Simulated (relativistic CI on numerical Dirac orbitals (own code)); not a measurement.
# Sensitivity of the levels of Sg⁶⁹⁺ to α and to the nuclear radius

Method of calculation: Dirac-Coulomb-Breit CI, orbitals from a KLI potential per configuration, derivatives by finite differences, unscaled Slater integrals, QED left out (own radial code, finite nucleus).

Configurations in the expansion (outside the closed core [Ar] 3d10): 4s²4p⁶4d, 4s²4p⁶4f, 4s²4p⁵4d², 4s²4p⁵4d4f, 4s4p⁶4d², 4s4p⁶4d4f. Double excitations out of closed p, d and f shells are left out; levels of such configurations are missing from the list, as are those of other unlisted configurations, and high levels can miss mixing partners.

With x = (α/α₀)² − 1 an excitation energy changes as ω = ω₀ + qx; K = 2q/ω₀ is the relative enhancement. Terms are leading LS components, so labels can repeat. The field-shift factor is F = δν/δ⟨r²⟩ for the transition from the lowest level.

Lowest level 4s²4p⁶4d ²D3/2.

```tsv
Level	ω₀ (cm⁻¹)	q (cm⁻¹)	K	F (GHz/fm²)
4s²4p⁶4d ²D5/2	1002725	1.052e+06	2.1	193
4s²4p⁵4d² ⁴D°3/2	2233370	206000	0.185	229
4s²4p⁵4d² ⁴D°1/2	2265742	227400	0.201	239
4s²4p⁵4d² ⁴F°5/2	2285875	211700	0.185	229
4s²4p⁵4d² ²G°7/2	2297035	203200	0.177	221
4s²4p⁵4d² ²P°3/2	2421840	219400	0.181	235
4s²4p⁵4d² ⁴D°5/2	3193348	1.253e+06	0.785	418
4s²4p⁵4d² ⁴G°9/2	3232389	1.252e+06	0.775	407
4s²4p⁵4d² ⁴F°7/2	3248198	1.258e+06	0.775	416
4s²4p⁵4d² ⁴D°3/2	3278223	1.262e+06	0.77	426
4s²4p⁵4d² ⁴P°5/2	3282447	1.259e+06	0.767	421
4s²4p⁵4d² ²H°11/2	3294106	1.251e+06	0.76	407
4s²4p⁵4d² ²G°7/2	3302593	1.252e+06	0.758	421
```

At this charge energies of transitions that change n are usually good to better than 1 %, and those within a shell (Δn = 0) to a few per cent.
